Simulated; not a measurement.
C₃H₇O₂, SMILES CC(O)C[O], multiplicity 2.

Geometry: ωB97X-D3(BJ)/def2-SVP. The isomer is the one that the SMILES or the coordinates give; other isomers of the formula were not compared. Other conformers were not sampled.

Two levels are set side by side: PBE/def2-SVPD and PBE0/def2-SVPD. Energy differences of separate SCF runs at the same geometry; the states with an electron removed or added have multiplicity 3 and 1. Differences are taken from unrounded values.

| quantity | PBE |
|---|---|
| vertical ionisation energy (eV) | 9.56 |
| vertical electron affinity (eV) | 1.67 |

Question: These are the PBE values. What does PBE0 give? (Estimate from the structure and the level; the computed values follow.)

Answer: 
```
quantity                          PBE0  PBE minus PBE0
-------------------------------  -----  --------------
vertical ionisation energy (eV)  10.12           -0.56
vertical electron affinity (eV)   1.49            0.17
```
